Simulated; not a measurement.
The geometry has C3v symmetry (within 0.05 Å) and had no frequency check at the DFT level, so a distortion to lower symmetry isn't ruled out.

Z-matrix (Å, degrees):
```
Si
O 1 1.6762
Si 2 1.6762 1 117.24
O 3 1.6762 2 105.38 1 55.44
Si 4 1.6762 3 117.25 2 -55.44
O 5 1.6762 4 105.38 3 55.43
O 3 1.6785 2 105.42 1 -55.78
O 1 1.6785 2 105.42 3 55.78
O 5 1.6785 4 105.42 3 -55.78
Si 9 1.6865 5 117.29 4 55.59
H 5 1.4641 4 113.26 3 179.78
H 3 1.4641 2 113.26 1 179.78
H 1 1.4641 2 113.26 3 -179.78
```
Charge 0, spin multiplicity 2.

Problem. What is the computed dipole moment, total energy and highest occupied spin orbital (unnamed code with PBE-D3(BJ)/def2-SVP // B3LYP-D3(BJ)/def2-SVP)?

Solution. 
```json
{
 "dipole_moment": "0.31 D",
 "total_energy": "-1609.8490 Ha",
 "highest_occupied_spin_orbital": "-6.02 eV"
}
```
